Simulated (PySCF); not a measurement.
Job file and geometry (Å, from GFN2-xTB) of an NMR shielding run on `C1(C)(C)C[SiH2][Se]1`, C$_{4}$H$_{10}$SeSi, GIAO PBE0/pcSseg-1 NMR shielding, non-relativistic, gas phase (PySCF); density fitting, a coarse starting grid and PySCF grid level 2 are the driver's defaults:

```
$ OMP_NUM_THREADS=1 python probes_run.py task.json out

{"job": {"kind": "nmr", "xc": "PBE0", "basis": "pcSseg-1"}, "charge": 0, "multiplicity": 1}
C     -1.039106     1.442025    -0.109360
C     -0.352943     0.093296    -0.187259
C     -1.356896    -1.042019    -0.152103
C      0.766827    -0.078274     0.857768
Si     2.244436    -0.431412    -0.287638
Se     0.721140    -0.029082    -1.940608
H     -1.574951     1.530780     0.836100
H     -1.751235     1.553106    -0.925578
H     -0.311406     2.248873    -0.176040
H     -2.069432    -0.944380    -0.969695
H     -0.855321    -2.003924    -0.244643
H     -1.905069    -1.023999     0.790471
H      0.891746     0.833384     1.440811
H      0.530484    -0.875587     1.561169
H      2.726536    -1.810010    -0.264739
H      3.327589     0.546167    -0.240066
```

Problem. Write the output of this run.

Solution. 
```
coarse grid: 59184 points
cycle   1  E = -2848.5685049215  dE = -5.219e-01  |g| = 7.420e-01  |ddm| = 3.694e+00
cycle   2  E = -2848.5702618516  dE = -1.757e-03  |g| = 5.098e-01  |ddm| = 8.321e-01
cycle   3  E = -2848.6159772782  dE = -4.572e-02  |g| = 1.334e-01  |ddm| = 5.302e-01
cycle   4  E = -2848.6202840449  dE = -4.307e-03  |g| = 4.434e-02  |ddm| = 1.678e-01
cycle   5  E = -2848.6207452080  dE = -4.612e-04  |g| = 1.613e-02  |ddm| = 5.709e-02
cycle   6  E = -2848.6208006106  dE = -5.540e-05  |g| = 1.241e-03  |ddm| = 1.466e-02
cycle   7  E = -2848.6208007724  dE = -1.618e-07  |g| = 5.766e-04  |ddm| = 1.939e-03
final grid: 123552 points
cycle   8  E = -2848.6208094185  dE = -6.730e-08  |g| = 7.884e-04  |ddm| = 2.948e-03
cycle   9  E = -2848.6208092954  dE =  1.231e-07  |g| = 1.108e-03  |ddm| = 2.274e-03
cycle  10  E = -2848.6208095596  dE = -2.641e-07  |g| = 1.229e-04  |ddm| = 1.279e-03
cycle  11  E = -2848.6208095633  dE = -3.677e-09  |g| = 1.662e-05  |ddm| = 1.282e-04
cycle  12  E = -2848.6208095634  dE = -8.504e-11  |g| = 4.086e-06  |ddm| = 2.258e-05
converged SCF energy = -2848.6208095634

GIAO shielding tensors (ppm)
atom      isotropic    diamagn.    paramagn.     s11        s22        s33       span
  0 C      144.910     246.335    -101.425    124.971    131.288    178.471     53.500
  1 C      123.899     246.234    -122.335    103.414    107.008    161.276     57.861
  2 C      145.062     246.748    -101.686    122.513    135.215    177.458     54.945
  3 C      156.886     251.195     -94.309    126.900    140.346    203.412     76.512
  4 Si     405.236     879.217    -473.981    332.563    405.147    477.998    145.435
  5 Se    1677.505    3002.942   -1325.437    994.393   1382.398   2655.722   1661.329
  6 H       30.343      30.450      -0.107     26.327     27.705     36.996     10.669
  7 H       30.063      30.528      -0.465     26.647     27.703     35.839      9.192
  8 H       29.323      30.589      -1.266     25.491     28.494     33.984      8.493
  9 H       29.972      30.658      -0.686     26.544     27.782     35.591      9.047
 10 H       29.207      30.691      -1.484     25.454     28.424     33.743      8.289
 11 H       30.357      30.620      -0.263     26.337     27.653     37.081     10.745
 12 H       29.523      31.720      -2.196     26.000     27.644     34.927      8.927
 13 H       29.779      31.633      -1.853     26.036     27.464     35.838      9.802
 14 H       26.409      28.417      -2.008     22.510     24.442     32.275      9.765
 15 H       26.495      28.332      -1.837     22.492     24.466     32.527     10.035
```

Relativistic effects, spin–orbit coupling among them, are left out; they matter for Se and for the light atoms bonded to it.

Size and cost of the density-fitted run: 183 basis functions, 56 s wall time on 1 thread of an Arm Neoverse N1, shared host; peak memory 0.98 GiB.
